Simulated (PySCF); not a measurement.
A PySCF script (with the pyscf-properties extension) for the NMR shieldings of SMILES C(#[C][GeH2][CH]=C=C)C, C6H8Ge, on a GFN2-xTB geometry:

```python
import basis_set_exchange as bse
import numpy as np
from pyscf import gto, dft
from pyscf.prop import nmr

atoms = """
C    -3.791445   -0.159886    0.508916
C    -2.749397   -0.093411   -0.257306
C    -1.688028   -0.075123   -0.999607
Ge   -0.172669   -1.282370   -0.754401
C     1.392208   -0.267330   -0.420844
C     2.365297    0.413755   -0.212170
C     3.540582    1.218771    0.038300
H    -4.637435   -0.780961    0.262611
H    -3.865578    0.415977    1.417184
H    -1.599622    0.647474   -1.801867
H     0.070777   -2.082545   -2.006877
H    -0.398525   -2.224980    0.390488
H     4.266467    1.077728   -0.762111
H     3.996401    0.928287    0.984558
H     3.266551    2.272603    0.085558
"""
names = dict.fromkeys(["C", "Ge", "H"], "pcSseg-1")
basis = {el: gto.basis.parse(bse.get_basis(n, elements=[el], fmt="nwchem")) for el, n in names.items()}
mol = gto.M(atom=atoms, basis=basis, charge=0, verbose=0)
mf = dft.RKS(mol, xc="PBE0")
mf.grids.level = 2
mf.grids.alignment = dft.numint.BLKSIZE   # the property module wants whole blocks of grid points
mf.conv_tol = 1e-9
mf.kernel()

calc = nmr.RKS(mf)   # GIAO
C = mf.mo_coeff
Co = C[:, mf.mo_occ > 0]
resp = mf.gen_response(singlet=True, hermi=2)
def vind(x):   # induced exchange potential for any number of trial vectors
    d = np.einsum("pi,xij,qj->xpq", C, 2 * x.reshape(-1, C.shape[1], Co.shape[1]), Co, optimize=True)
    return np.einsum("xpq,pi,qj->xij", resp(d - d.transpose(0, 2, 1)), C, Co, optimize=True).ravel()
mo1, _ = nmr.rhf.solve_mo1(calc, with_cphf=vind)
sigma = calc.kernel(mo1)
for i, s in enumerate(sigma):   # ppm
    w = np.linalg.eigvalsh((s + s.T) / 2)
    print("%2d %-2s iso %8.1f  s11 %8.1f  s22 %8.1f  s33 %8.1f" % (i, mol.atom_pure_symbol(i), w.mean(), *w))
```

**Question.** What are the results?

**Answer.** 
```
 0 C  iso    115.4  s11     29.5  s22    146.0  s33    170.7
 1 C  iso    -36.4  s11    -70.7  s22    -68.8  s33     30.4
 2 C  iso    107.8  s11     22.3  s22    131.2  s33    169.9
 3 Ge iso   1515.1  s11   1452.7  s22   1491.3  s33   1601.1
 4 C  iso    105.5  s11     18.2  s22     24.7  s33    273.4
 5 C  iso     73.5  s11    -24.4  s22    -21.1  s33    266.0
 6 C  iso    180.9  s11    172.5  s22    172.6  s33    197.6
 7 H  iso     27.1  s11     24.9  s22     25.5  s33     31.0
 8 H  iso     27.1  s11     24.8  s22     25.5  s33     30.9
 9 H  iso     26.6  s11     23.2  s22     27.3  s33     29.2
10 H  iso     27.1  s11     20.2  s22     22.4  s33     38.6
11 H  iso     27.3  s11     20.8  s22     22.7  s33     38.4
12 H  iso     29.7  s11     24.6  s22     27.9  s33     36.5
13 H  iso     29.7  s11     24.6  s22     27.9  s33     36.5
14 H  iso     29.7  s11     24.5  s22     28.2  s33     36.3
```

These numbers come from an equivalent density-fitted implementation of the same equations, which agrees with the script to about 0.01 ppm for H and up to a few tenths of a ppm for heavy atoms, so last digits may differ.

Relativistic effects, spin–orbit coupling among them, are left out; they matter for Ge and for the light atoms bonded to it.

Size and cost of the density-fitted run: 183 basis functions, 48 s wall time on 1 thread of an Arm Neoverse N1, shared host; peak memory 0.85 GiB.
